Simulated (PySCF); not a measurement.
Species: AuCl3(PMe2H), C2H7AuCl3P (singlet state).
Bonds: Au1–Cl2, Au1–Cl3, Au1–Cl4, Au1–P5, P5–C6, P5–C7. Hydrogens: H8 on P5; H9, H10, H11 on C6; H12, H13, H14 on C7.

Level of theory: PySCF 2.14.0, PBE0-D3(BJ)/def2-SVP geometry optimisation, gas phase, def2 core potentials past Kr.

**Question.** List the bond lengths, angles and torsions at this level.

**Answer.** 
| bond | length (Å) |
| --- | --- |
| Au1–Cl2 | 2.306 |
| Au1–Cl3 | 2.313 |
| Au1–Cl4 | 2.331 |
| Au1–P5 | 2.308 |
| P5–C6, P5–C7 | 1.810 |
| P5–H8 | 1.412 |
| C6–H9 and 5 like bonds | 1.099 |

Bonds in one row agree within 0.01 Å and their mean is given. A selection of angles:
| angle | degrees |
| --- | --- |
| Cl2–Au1–Cl3 | 92.9 |
| Cl2–Au1–Cl4 | 173.6 |
| Cl2–Au1–P5 | 89.1 |
| Cl3–Au1–P5 | 178.0 |
| Cl4–Au1–P5 | 84.5 |
| Au1–P5–C6 | 112.0 |
| Au1–P5–H8 | 110.8 |
| C6–P5–C7 | 108.9 |
| C6–P5–H8 | 106.2 |
| P5–C6–H9 | 109.0 |
| P5–C6–H10 | 110.8 |
| P5–C6–H11 | 107.3 |
| H9–C6–H10 | 109.9 |
| H10–C6–H11 | 110.9 |

Torsions: Cl2–Au1–P5–C6 117° (anticlinal). The mirror-image conformer, all signs reversed, is as good.

P5 (phosphorus bonded to Au, 2 C and H) is tetrahedral (angles from 106.2° to 112.3°). Au1 (gold bonded to 3 Cl and P) is square planar (angles from 84.5° to 178.0°). The Au–Cl distances run from 2.306 Å (Au1–Cl2) to 2.331 Å (Au1–Cl4), a spread of 0.025 Å. Of the pairs four or more bonds apart, Cl4···H12 is among the closest relative to their van der Waals radii: 2.84 Å, 96 % of the sum of Bondi's values.

Point group: near Cs, missed by 0.08 Å at most; the miss may be what the optimiser left on a soft mode. PBE0-D3(BJ)/def2-SVP frequencies: not computed here.

The run took 3.4 min of wall time on one thread of an Arm Neoverse N1, no GPU, shared host, and the process peaked at 0.71 GiB of memory. This is the geometry optimisation.
